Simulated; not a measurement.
Reaction (substitution at a C–Ga bond): `[CH3][GaH][CH]=O` + `NC[TeH]` → `CNC[TeH]` + `O=[CH][GaH2]`

Gas-phase electronic energies from the program, PBE0-D4/def2-TZVP geometries. CCSD(T)/CBS adds triple-zeta CCSD(T) − MP2 to the extrapolated MP2 energy (def2 sets, frozen cores). Functionals use def2-TZVPP. Elements past krypton have def2 core potentials. For Ga, Te outer-core shells are correlated without core-valence functions, which leaves a few kJ/mol of doubt a bond. Scalar relativity is left out up to krypton. Each species was taken in one conformer, which may not be the lowest.

`[CH3][GaH][CH]=O`:

Cartesian coordinates in Å:
```
C -0.159 1.493 0.353
Ga 0.607 -0.314 0.378
C -0.344 -1.760 -0.666
O -0.145 -1.696 -1.860
H 0.598 2.261 0.517
H -0.664 1.679 -0.596
H -0.908 1.582 1.146
H 2.006 -0.661 1.005
H -0.990 -2.584 -0.277
```

`NC[TeH]`:

Cartesian coordinates in Å:
```
N -0.119 -1.035 -0.766
C -0.030 -0.147 0.362
Te 1.369 1.430 -0.142
H -0.613 -0.608 -1.538
H -0.583 -1.900 -0.519
H 0.381 -0.683 1.216
H -0.955 0.354 0.667
H 0.551 2.588 0.720
```

`CNC[TeH]`:

Z-matrix (Å, degrees):
```
C
N 1 1.449
H 1 1.091 2 109.5
H 1 1.102 2 113.9 3 -121.6
H 1 1.093 2 109.4 3 117.8
C 2 1.435 1 112.9 3 177.8
H 2 1.012 1 111.0 3 53.6
Te 6 2.159 2 109.0 1 175.3
H 6 1.099 2 115.7 1 -64.6
H 6 1.091 2 109.3 1 58.0
H 8 1.658 6 93.8 2 135.4
```

`O=[CH][GaH2]`:

Cartesian coordinates in Å:
```
O 1.619 0.845 0.176
C 0.809 0.370 -0.587
Ga -0.787 -0.374 0.390
H 1.020 0.394 -1.683
H -1.956 0.600 0.758
H -0.705 -1.835 0.946
```

Task: Is it downhill or uphill in electronic energy at CCSD(T)/CBS, and by how much? (Estimate.)

Result: the program gave: Uphill: ΔE = +65.0 kJ/mol.

Task: What do these levels give: PBE0-D4, r2SCANh, BHLYP, HF/def2-TZVPP, CCSD/def2-TZVPP, MP2/def2-QZVPP? (An estimate is asked.)

Result: The calculation gave: PBE0-D4 59.8, r2SCANh 61.9, BHLYP 58.4, HF/def2-TZVPP 53.7, CCSD/def2-TZVPP 61.3, MP2/def2-QZVPP 66.9 kJ/mol.

Largest T1 diagnostic among the species: 0.017.

At CCSD(T), def2-SVP lies −21.0 kJ/mol from the extrapolated value and def2-TZVPP −3.5 kJ/mol. In def2-TZVPP, CCSD(T) changes the Hartree–Fock value by +7.8 kJ/mol (the triples alone add +0.3 kJ/mol) and MP2 changes it by +11.5 kJ/mol.

Wall-clock times of runs on species here (6 to 11 atoms): PBE0-D4/def2-TZVPP single point (4 runs), 1.9 to 5.5 s each; CCSD(T)/def2-SVP single point (4 runs), 2.3 to 9 s each; MP2/def2-QZVPP single point (4 runs), 12 to 26 s each; PBE0-D4/def2-TZVP relaxation (4 runs), 32 s to 4.2 min each; CCSD(T)/def2-TZVPP single point (4 runs), 30 s to 3.4 min each; PBE0-D4/def2-TZVP vibrational analysis (4 runs), 58 s to 3.1 min each. They ran on 2 to 4 threads of Arm Neoverse V1 or Intel Xeon Platinum 8375C (where recorded). Some hosts were shared with other jobs. The program was a development build.
